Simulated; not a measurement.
Results of a calculation; reference values are marked as such.
I+, 52 electrons, occupied as [Kr] 4d10 5s2 5p4.

Level of theory: Dirac Kohn-Sham, PBE, spin-unpolarised, spherical densities, finite nucleus; open shells are shared between the two j in proportion to 2j + 1; Fermi nuclear charge, rms radius 4.75 fm (a radial shooting solver on a logarithmic mesh with Libxc functionals).

Energy parts (eV):
| part | energy |
|---|---|
| total | -193701.005 |
| kinetic | 205299.838 |
| electron-nucleus | -470263.681 |
| Hartree | 76196.197 |
| exchange-correlation | -4933.359 |

Orbitals (lengths in bohr, moments of r in powers of bohr):
1s1/2: occ. 2; eigenvalue (eV) -32967.83; <r> 0.02722; <r^4> 2.642e-06; <1/r> 56.84
2s1/2: occ. 2; eigenvalue (eV) -5100.089; <r> 0.1168; <r^4> 0.0004493; <1/r> 13.26
2p1/2: occ. 2; eigenvalue (eV) -4785.842; <r> 0.09846; <r^4> 0.0002869; <1/r> 13.25
2p3/2: occ. 4; eigenvalue (eV) -4487.111; <r> 0.1041; <r^4> 0.0003443; <1/r> 12.22
3s1/2: occ. 2; eigenvalue (eV) -1037.057; <r> 0.3138; <r^4> 0.01933; <1/r> 4.730
3p1/2: occ. 2; eigenvalue (eV) -907.1073; <r> 0.3040; <r^4> 0.01844; <1/r> 4.640
3p3/2: occ. 4; eigenvalue (eV) -850.8899; <r> 0.3155; <r^4> 0.02123; <1/r> 4.387
3d3/2: occ. 4; eigenvalue (eV) -621.9219; <r> 0.2865; <r^4> 0.01730; <1/r> 4.241
3d5/2: occ. 6; eigenvalue (eV) -610.1010; <r> 0.2901; <r^4> 0.01808; <1/r> 4.175
4s1/2: occ. 2; eigenvalue (eV) -189.9680; <r> 0.7400; <r^4> 0.5638; <1/r> 1.901
4p1/2: occ. 2; eigenvalue (eV) -144.6188; <r> 0.7727; <r^4> 0.7054; <1/r> 1.790
4p3/2: occ. 4; eigenvalue (eV) -133.6723; <r> 0.8008; <r^4> 0.8147; <1/r> 1.708
4d3/2: occ. 4; eigenvalue (eV) -60.7816; <r> 0.9137; <r^4> 1.641; <1/r> 1.455
4d5/2: occ. 6; eigenvalue (eV) -59.0656; <r> 0.9251; <r^4> 1.727; <1/r> 1.435
5s1/2: occ. 2; eigenvalue (eV) -26.2253; <r> 1.922; <r^4> 26.33; <1/r> 0.6798
5p1/2: occ. 1.33333; eigenvalue (eV) -16.1334; <r> 2.259; <r^4> 53.77; <1/r> 0.5723
5p3/2: occ. 2.66667; eigenvalue (eV) -14.9917; <r> 2.355; <r^4> 63.50; <1/r> 0.5462

The highest occupied level is 5p3/2 at -14.992 eV. Summed over all electrons, <r^2> = 50.39 bohr^2, which gives a Langevin (diamagnetic) susceptibility term of -39.9 x 10^-6 cm^3/mol. The density falls to 0.001 e/bohr^3 at r = 4.19 bohr. For comparison, the ionisation energy in NIST's Atomic Spectra Database is 19.131 eV (measured). In exact Kohn-Sham theory the highest level is minus the ionisation energy, but local and semilocal functionals leave it too shallow, through self-interaction and a potential that decays too fast; potentials with the right tail come closer.

Beside tabulated values, note that spin-unpolarised runs miss the spin-polarisation part of the exchange energy of open shells.

Run time: the calculation behind this took 0.15 s of wall time on one thread (processor not recorded).
